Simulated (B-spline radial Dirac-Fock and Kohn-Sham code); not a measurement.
# Photoelectron lines of Fm⁶⁺ at 732 eV

System: Fm⁶⁺, configuration [Rn] 5f8.

Level of theory: the independent-particle Dirac-Slater model, thresholds from Dirac-Fock; an atomic code on a B-spline grid. The asymmetry parameter β is from the dipole term alone. Kinetic energies are from the vacuum level. Open shells are spread statistically over j, without multiplet splitting.

The last column is dσ/dΩ = σ/(4π) · [1 + β P₂(cos θ)] at θ = 0° from the polarisation vector of linearly polarised light.

```
subshell  electrons  binding (eV)  kinetic (eV)  σ (kb)      β  dσ/dΩ (kb/sr)
   4f5/2          6         692.3         39.72    1380   0.93            212
   4f7/2          8         674.4         57.65    2070   0.71            282
      5s          2         556.8         175.2    27.1   0.64           3.55
   5p1/2          2         472.5         259.5    19.3  -0.05           1.46
   5p3/2          4         376.1         355.9     106   0.32           11.1
   5d3/2          4         249.7         482.3    88.7  -0.03           6.87
   5d5/2          6         235.1         496.9     149   0.54           18.2
   5f5/2       3.43         96.95         635.1     107   0.64           13.9
   5f7/2       4.57         94.55         637.4     141   0.70           19.0
      6s          2         150.8         581.2    8.22   1.03           1.33
   6p1/2          2         120.7         611.3    5.10   0.30          0.529
   6p3/2          4         100.7         631.3    23.7   0.68           3.17
```

Branching ratios of the spin-orbit partners (statistical value in brackets): 4f 1.51 (1.33), 5p 5.48 (2.00), 5d 1.68 (1.50), 5f 1.32 (1.33), 6p 4.65 (2.00).

Run: 6.0 s of CPU time on 1 thread of Neoverse-V2 (shared host), peak memory 0.46 GiB.

Values without a named source are computed, but for edge energies of neutral atoms, which are taken from tables.
